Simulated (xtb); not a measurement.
H$_{3}$Cl$_{3}$GaN, triplet, at the geometry of the source list (GFN-xTB shapes and energies of metal compounds can be far from the true ones) (a higher spin typed on purpose: for a closed-shell molecule this is an excited state); GFN2-xTB (xtb).

Here is a job for xtb.
```
$ xtb mol.xyz --gfn 2 --uhf 2 --grad --json

# file mol.xyz
8

Ga    -0.05630000     0.79050000     0.85770000
Cl     1.99400000     1.23270000     0.96550000
Cl    -0.88350000    -0.45510000     2.33240000
Cl    -1.31960000     2.16210000    -0.10850000
N      0.05360000    -0.75350000    -0.81750000
H     -0.63240000    -0.54040000    -1.53910000
H     -0.13650000    -1.68460000    -0.45200000
H      0.98070000    -0.75170000    -1.23850000
```

What the program printed (banner, timings and long lists left out):

```
   ID    Z sym.   atoms
    1   31 Ga     1
    2   17 Cl     2-4
    3    7 N      5
    4    1 H      6-8

           -------------------------------------------------
          |                Calculation Setup                |
           -------------------------------------------------

           -------------------------------------------------
          |                 G F N 2 - x T B                 |
           -------------------------------------------------

          ...................................................
          :                      SETUP                      :
          :.................................................:
          :  # basis functions                  47          :
          :  # atomic orbitals                  43          :
          :  # shells                           17          :
          :  # electrons                        32          :
          :  max. iterations                   250          :
          :  Hamiltonian                  GFN2-xTB          :
          :  restarted?                      false          :
          :  GBSA solvation                  false          :
          :  PC potential                    false          :
          :  electronic temp.          300.0000000     K    :
          :  accuracy                    1.0000000          :
          :  -> integral cutoff          0.2500000E+02      :
          :  -> integral neglect         0.1000000E-07      :
          :  -> SCF convergence          0.1000000E-05 Eh   :
          :  -> wf. convergence          0.1000000E-03 e    :
          :  Broyden damping             0.4000000          :
          :  net charge                          0          :
          :  unpaired electrons                  2          :
          ...................................................

 iter      E             dE          RMSdq      gap      omega  full diag
   1    -19.0720615 -0.190721E+02  0.759E+00    3.55       0.0  T
   2    -19.3304847 -0.258423E+00  0.568E+00    2.97       1.0  T
   3    -19.3518647 -0.213800E-01  0.329E+00    3.23       1.0  T
   4    -19.3599799 -0.811522E-02  0.140E+00    3.60       1.0  T
   5    -19.3529133  0.706660E-02  0.162E+00    3.66       1.0  T
   6    -19.3608561 -0.794276E-02  0.488E-01    3.66       1.0  T
   7    -19.3603660  0.490128E-03  0.557E-01    3.68       1.0  T
   8    -19.3609263 -0.560378E-03  0.325E-01    3.68       1.0  T
[...]
         :: total energy             -19.296502977439 Eh    ::
[...]
     2  17 Cl       0.793    -0.043   100.393    15.327
     3  17 Cl       0.793    -0.043   100.393    15.327
     4  17 Cl       0.793    -0.043   100.393    15.327
     5   7 N        3.192    -0.307    27.877     7.842
     6   1 H        0.860     0.204     1.088     1.634
     7   1 H        0.860     0.204     1.088     1.634
     8   1 H        0.860     0.204     1.088     1.634

 Mol. C6AA /au·bohr⁶  :       2790.077441
 Mol. C8AA /au·bohr⁸  :     146867.874894
 Mol. α(0) /au        :         92.243986

Wiberg/Mayer (AO) data.
largest (>0.10) Wiberg bond orders for each atom

 ---------------------------------------------------------------------------
     #   Z sym  total        # sym  WBO       # sym  WBO       # sym  WBO
 ---------------------------------------------------------------------------
     1  31 Ga   3.641 --     3 Cl   1.038     4 Cl   1.038     2 Cl   1.038
                             5 N    0.449
     2  17 Cl   1.387 --     1 Ga   1.038     4 Cl   0.158     3 Cl   0.158
     3  17 Cl   1.387 --     1 Ga   1.038     4 Cl   0.158     2 Cl   0.158
     4  17 Cl   1.387 --     1 Ga   1.038     2 Cl   0.158     3 Cl   0.158
     5   7 N    3.321 --     7 H    0.927     6 H    0.927     8 H    0.927
                             1 Ga   0.449
     6   1 H    0.959 --     5 N    0.927
     7   1 H    0.959 --     5 N    0.927
     8   1 H    0.959 --     5 N    0.927
 ---------------------------------------------------------------------------

Topologies differ in total number of bonds
Writing topology from bond orders to xtbtopo.mol

molecular dipole:
                 x           y           z       tot (Debye)
 q only:        0.086      -1.210      -1.313
   full:        0.104      -1.461      -1.585       5.486
molecular quadrupole (traceless):
                xx          xy          yy          xz          yz          zz
 q only:       -0.756      -0.074       0.285      -0.081       1.135       0.470
  q+dip:       -2.771      -0.273       1.046      -0.296       4.164       1.726
   full:       -2.387      -0.235       0.900      -0.255       3.586       1.486

           -------------------------------------------------
          | TOTAL ENERGY              -19.296502977439 Eh   |
          | GRADIENT NORM               0.128120978045 Eh/α |
          | HOMO-LUMO GAP               3.675006666769 eV   |
           -------------------------------------------------

normal termination of xtb
```
